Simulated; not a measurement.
Reactions of `C[SiH](F)[O][AlH2]`.

Calculated with an electronic-structure code (gas phase, PBE0-D4/def2-TZVP geometries, no zero-point term in ΔE). CCSD(T)/CBS is the MP2 limit (def2-TZVPP, def2-QZVPP) plus CCSD(T) − MP2 in def2-TZVPP, frozen cores. This one scheme is used for every species. DFT in def2-TZVPP. B3LYP here is the variant with VWN-RPA as its local correlation; programs differ in this. Each species was taken in one conformer, which may not be the lowest.

| reaction | HF/CBS(def2) (kJ/mol) | B3LYP-D4 (kJ/mol) |
| --- | --- | --- |
| `C[SiH](F)[O][AlH2]` + H₂ → `C[SiH2]F` + `[OH][AlH2]` | 120 | 122 |
| `C[SiH](F)[O][AlH2]` + `F[SiH2]C=S` → `C[SiH](F)[SiH2]F` + `[AlH2][O]C=S` | 198 | 170 |
| `C[SiH](F)[O][AlH2]` + `BC[SiH2]O` → `BC[SiH](C)F` + `O[SiH2][O][AlH2]` | 3 | 1 |
| `C[SiH](F)[O][AlH2]` → `F[CH2][AlH][O][SiH3]` | 290 | 277 |
| `C[SiH](F)[O][AlH2]` + `CC(C)(C)O` → `CC(C)(C)[O][AlH2]` + `C[SiH](O)F` | 40 | 26 |
| `C[SiH](F)[O][AlH2]` → `[OH][Al]([F])[CH2][SiH3]` | 104 | 73 |
| `C[SiH](F)[O][AlH2]` → `O[SiH]([AlH2])CF` | 489 | 454 |
| `C[SiH](F)[O][AlH2]` + `O[SiH](O)S` → `C[SiH](F)S[SiH](O)O` + `[OH][AlH2]` | 91 | 56 |

**Question.** Give the CCSD(T)/CBS values in the same order. (Estimate.)

**Answer.** The program gave: 122, 191, 2, 290, 29, 69, 466, 56 kJ/mol.

Largest T1 diagnostic: 0.018, for `[AlH2][O]C=S`.

Wall times of runs on species here (2 to 17 atoms): PBE0-D4/def2-TZVPP single point (18 runs), 0.05 to 11 s each on 2 to 4 threads, plus one NVIDIA H100 GPU for 2 of the runs; PBE0-D4/def2-TZVP vibrational analysis (10 runs), 0.15 s to 2.2 min each on 2 to 4 threads. They ran on various AMD EPYC and Arm Neoverse processors (where recorded). Some hosts and some GPUs were shared with other jobs. The program was a development build.
